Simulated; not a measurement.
Input (BHLYP/def2-TZVPD):

Input:
```yaml
crystal:
  periodic: [false, false, false]
  atoms:
    - {symbol: Au, position_ang: [-0.00000000, -0.00000000, -0.13274140]}
    - {symbol: C, position_ang: [0.00000000, 0.00000000, 1.74776176]}
basis:
  gaussian:
    orbitals: def2-TZVPD
hamiltonian:
  xc: {name: BHLYP}
total_charge: -1
magnetization: {spin_polarized: true, initial_magnetization: 2}
```

End of the output:

```
integrals: 0.02 GiB planned
709 factors; their error is unknown
mean field: 0.24 GiB planned
mean field evaluation 1: about -4712.2450 eV, gradient 5.0e1 eV
mean field evaluation 2: about -4685.4121 eV, gradient 8.6e1 eV
mean field evaluation 4: about -4722.3065 eV, gradient 6.5e0 eV
mean field evaluation 8: about -4722.5999 eV, gradient 1.2e-1 eV
mean field evaluation 16: about -4722.6841 eV, gradient 1.6e-3 eV
mean field evaluation 32: about -4722.6434 eV, gradient 5.3e-1 eV
mean field -4722.68409003 eV, -173.5554391585 hartree, gradient 3.7e-5 eV, S^2 2.025943; 3 other end points of the search recorded, 0 dependent functions left out
reference -4722.68420521 eV, -173.5554433910 hartree; 14, 12 occupied and 66, 68 virtual orbitals, 709 factors
Total energy: -4722.68420521 eV, -173.5554433910 hartree
```

This state (charge -1, triplet) is run at the relaxed geometry of the species with charge 0 and multiplicity 2.
